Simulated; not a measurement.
Reactions of `CBC=C[SiH3]`.

Isolated molecules relaxed with PBE0-D4/def2-TZVP; ΔE leaves out vibrations. CCSD(T)/CBS adds triple-zeta CCSD(T) − MP2 to the extrapolated MP2 energy (def2 sets, frozen cores). This one scheme is used for every species. Double bonds are as drawn, so ΔE can hold a change between cis and trans. For Br outer-core shells are correlated without core-valence functions, which leaves a few kJ/mol of doubt a bond. Scalar relativity is left out up to krypton. One conformer a species, not always the lowest.

(1) Order these by ΔE at CCSD(T)/CBS, lowest first. (Estimate.)
A. `CB/C=C/[SiH3]` + `C[SiH2]BN` → `CBBN` + `C[SiH2]/C=C/[SiH3]`
B. `CB/C=C/[SiH3]` + `Cl[CH2][ZnH]` → `C[BH][ZnH]` + `[SiH3]/C=C\CCl`
C. `CB/C=C/[SiH3]` + `CCC=O` → `B/C=C/[SiH3]` + `CCC(C)=O`
D. `CB/C=C/[SiH3]` + `O=C(O)O` → `CBOC(=O)O` + `C=C[SiH3]`
E. `CB/C=C/[SiH3]` + `NCF` → `CBNCF` + `C=C[SiH3]`
F. `CB/C=C/[SiH3]` + HCl → `CBCl` + `C=C[SiH3]`
G. `CB/C=C/[SiH3]` + `B1CN1` → `CB1CN1` + `B/C=C/[SiH3]`
H. `CB/C=C/[SiH3]` + HBr → `CB/C=C/Br` + SiH₄

Largest T1 diagnostic: 0.014, for `CBOC(=O)O`.

## Answers

(1) E (-27.5 kcal/mol), D (-23.2 kcal/mol), F (-19.6 kcal/mol), G (-0.2 kcal/mol), C (+3.6 kcal/mol), A (+6.2 kcal/mol), H (+9.0 kcal/mol), B (+15.1 kcal/mol).

Wall-clock times of runs on species here (2 to 15 atoms): PBE0-D4/def2-TZVP relaxation (22 runs), 0.65 to 91 s each; PBE0-D4/def2-TZVP vibrational analysis (18 runs), 1.5 s to 3.3 min each. They ran on 2 to 4 threads of various AMD EPYC, Arm Neoverse and Intel Xeon processors (where recorded). Some hosts were shared, and the program was a development build.
